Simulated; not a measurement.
Values are calculated unless marked as measured or tabulated.
Ionisation ladder of francium, from Fr70+ to Fr78+. Each ion is in the ground configuration listed by NIST, and IE = E(next ion) - E(this ion). Level of theory: scalar-relativistic Kohn-Sham, SCAN, spin-unpolarised, spherical densities, finite nucleus; meta-GGA in the generalised Kohn-Sham scheme; Fermi nuclear charge, rms radius 5.6951 fm (a radial shooting solver on a logarithmic mesh with Libxc functionals).

species  configuration  E (hartree)  IE, Delta-SCF (eV)  -e(HOMO) (eV)  HOMO  IE, NIST (eV)    kind  error (eV)
Fr70+     [Ne] 3s2 3p5  -18369.9393              8876.6         8806.2    3p           8640  theory      +236.6
Fr71+     [Ne] 3s2 3p4  -18043.7317              9029.1         8958.6    3p           8800  theory      +229.1
Fr72+     [Ne] 3s2 3p3  -17711.9181              9182.1         9111.2    3p           8950  theory      +232.1
Fr73+     [Ne] 3s2 3p2  -17374.4824              9334.9         9263.6    3p           9890  theory      -555.1
Fr74+     [Ne] 3s2 3p1  -17031.4307              9486.5         9415.4    3p          10070  theory      -583.5
Fr75+         [Ne] 3s2  -16682.8069             10461.3        10392.8    3s          10420  theory       +41.3
Fr76+         [Ne] 3s1  -16298.3618             10595.0        10536.0    3s          10590  theory        +5.0
Fr77+             [Ne]  -15909.0016               23189          22994    2p          22330  theory      +858.9
Fr78+     [He] 2s2 2p5  -15056.8258               23607          23410    2p          22730  theory      +876.6

Reference values: NIST Atomic Spectra Database (exp. = measured, semi-emp. = semi-empirical, theory = theoretical value adopted there). The ionisation energy per charge of the ion left behind rises most, in proportion, at Fr77+ ([Ne]), from 137.60 to 297.29 eV. Spin polarisation and multiplet splitting are left out, so open shells lie too high by an amount that depends on their filling. Spin-orbit splitting is averaged out at the scalar-relativistic level.

Beside tabulated values, note that spin-unpolarised runs miss the spin-polarisation part of the exchange energy of open shells, and scalar-relativistic runs lack spin-orbit coupling.

Cost: 10 timed runs behind this took 0.03 to 2.5 s of wall time each (median 0.04 s), on one thread (processor not recorded).
